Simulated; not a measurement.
Results of a calculation; reference values are marked as such.
All-electron atom: P VI in [Ne]. Level of theory: scalar-relativistic Kohn-Sham, exchange-only LDA, spin-polarised, spherical densities, finite nucleus; Fermi nuclear charge, rms radius 3.1889 fm (a radial shooting solver on a logarithmic mesh with Libxc functionals).

Normalised radial functions P(r) = r R(r), r in bohr:

```
   r/bohr * 1s, o 2s (the largest magnitude, 2.79, reaches the edge; | marks zero, & curves that meet)
 0.003731                             |o  *
 0.004207                             |o  *
 0.004705                             |o   *
 0.005305                             |o   *
 0.005934                             | o   *
  0.00669                             | o    *
 0.007483                             | o    *
 0.008437                             | o     *
 0.009437                             | o      *
  0.01064                             |  o      *
   0.0119                             |  o       *
  0.01342                             |  o        *
  0.01501                             |   o        *
  0.01692                             |   o         *
  0.01893                             |   o           *
  0.02134                             |    o           *
  0.02387                             |    o            *
  0.02691                             |    o              *
   0.0301                             |     o              *
  0.03394                             |     o               *
  0.03796                             |     o                 *
   0.0428                             |     o                  *
  0.04788                             |     o                   *
  0.05398                             |      o                  *
  0.06038                             |     o                    *
  0.06808                             |     o                    *
  0.07614                             |     o                    *
  0.08585                             |    o                    *
  0.09603                             |   o                    *
   0.1083                             |  o                    *
   0.1211                             | o                   *
   0.1365                             |o                  *
   0.1527                            o|                 *
   0.1722                          o  |              *
   0.1926                        o    |            *
   0.2172                      o      |         *
   0.2429                    o        |       *
   0.2739                  o          |     *
   0.3063                 o           |   *
   0.3454                o            |  *
   0.3863               o             | *
   0.4356               o             |*
   0.4872               o             |*
   0.5493                o            *
   0.6144                  o          *
   0.6927                   o         *
   0.7748                     o       *
   0.8736                       o     *
   0.9771                        o    *
    1.102                          o  *
    1.232                           o *
    1.389                            o*
    1.554                            o*
    1.752                             &
     1.96                             &
     2.21                             &
    2.472                             &
    2.787                             &
    3.117                             &
    3.514                             &
    3.931                             &
    4.432                             &
    4.957                             &
```

1s: eigenvalue -2152.0 eV, 0 radial nodes, <r> = 0.104 bohr, 90 % of the charge inside 0.186 bohr. 2s: eigenvalue -245.96 eV, 1 radial node at r = 0.142 bohr, <r> = 0.518 bohr, 90 % of the charge inside 0.812 bohr.

Time and hardware: the run behind this took 2.3 s (wall time) on one thread (processor not recorded).
